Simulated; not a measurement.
Two structures of CH₄BClF₂, singlet, reached by relaxing down either side of one saddle point (PBE0-D4/def2-TZVP). Energies are electronic, without zero-point energy. Basis: def2-TZVPP and def2-QZVPP; cores frozen in the correlated methods. Extrapolation: Hartree–Fock as exp(−7.88 √X), correlation as X^−2.97. First:

```
9
angstrom
B -1.4042 -0.8370 -1.0110
Cl -0.9406 -2.4879 -0.7115
F -0.9334 -0.1933 -2.0507
F -2.2408 -0.2263 -0.2084
H 0.9807 -0.3305 0.6946
C 1.1023 0.7484 0.7952
H 2.0709 1.0384 0.3898
H 0.3147 1.2711 0.2525
H 1.0507 1.0172 1.8496
```

Second:

| atom | x (Å) | y (Å) | z (Å) |
| --- | --- | --- | --- |
| B1 | -0.6212 | 0.3088 | -0.4745 |
| Cl2 | 0.2978 | -2.7420 | 0.6164 |
| F3 | -0.2402 | -0.3342 | -1.5745 |
| F4 | -1.9154 | 0.2631 | -0.2121 |
| H5 | 0.2679 | -2.5742 | -0.6533 |
| C6 | 0.3759 | 1.1039 | 0.4107 |
| H7 | 1.4105 | 0.8055 | 0.2439 |
| H8 | 0.2924 | 2.1707 | 0.1740 |
| H9 | 0.1325 | 0.9983 | 1.4694 |

(1) Which bonds change from the first to the second?

(2) Give the saddle point's structure and its height above each. (To be estimated.)

The T1 diagnostic stays at or below 0.012. The start structure is not quite a true minimum (one mode of 55i cm⁻¹).

Answers

(1) BClF₂ ([F][B]([F])[Cl]) + CH₄ → CH₃BF₂ ([CH3][B]([F])[F]) + HCl; bonds formed: B1–C6, Cl2–H5; bonds broken: B1–Cl2, H5–C6.

(2) The calculation gives: 214.1 kJ/mol above the first and 154.4 kJ/mol above the second (CCSD(T) at an estimated basis limit (MP2 extrapolated from triple and quadruple zeta, plus CCSD(T) − MP2 in triple zeta)).
```
9
angstrom
B -0.6945 -0.1506 -0.4935
Cl -0.2028 -2.2086 -0.1848
F -0.5472 0.0791 -1.7949
F -1.8760 0.0447 0.0843
H 0.3826 -0.8194 0.2533
C 0.5844 0.5497 0.4239
H 1.6016 0.4942 0.0369
H 0.1956 1.5409 0.1643
H 0.5565 0.4699 1.5106
```

Labels in which every atom is bracketed show which atoms are joined, not bond orders.

For scale, one of the runs: CCSD(T)/def2-TZVPP, 222 basis functions, launched by `dft run in.yaml --threads 4 --pin off --events-out ev --progress --plain --max-ram 9574MiB`. Time: 2.2 min of wall clock on 4 CPU threads of an Intel Xeon; the host was shared. Peak host memory: 3.7 GiB.
